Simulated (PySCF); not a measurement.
Chain-length series, n-germane mercapto/mercapto (end groups after the name). Gas-phase values, no solvent. One relaxed conformer stands for each flexible species; it need not be the lowest. Strings in code marks are SMILES.

These are PySCF with PBE-D3(BJ)/def2-TZVP // B3LYP-D3(BJ)/def2-SVP values and carry that method's errors. Excitations are Tamm–Dancoff values on a coarser integration grid. The basis has no diffuse functions, so Rydberg states are missing or too high.

| n | species | T1 excitation (TDA) (eV) |
|---|---|---|
| 2 | `[SH][GeH2][GeH2][SH]` | 3.92 |
| 3 | `[SH][GeH2][GeH2][GeH2][SH]` | 3.67 |
| 4 | `[SH][GeH2][GeH2][GeH2][GeH2][SH]` | 3.63 |
| 5 | `[SH][GeH2][GeH2][GeH2][GeH2][GeH2][SH]` | 3.70 |
| 6 | `[SH][GeH2][GeH2][GeH2][GeH2][GeH2][GeH2][SH]` | 3.49 |

Question: Fit the T1 excitation (TDA) to a + b/n by least squares and give the limit of the infinite chain.

Answer: a = 3.38 eV and b = 1.04 eV, with a largest residual of 0.11 eV. The limit a is a rough one: the values don't fall smoothly (n = 5 lies above n = 4), the conformers may differ in shape from one length to the next, and such series can level off faster than 1/n.
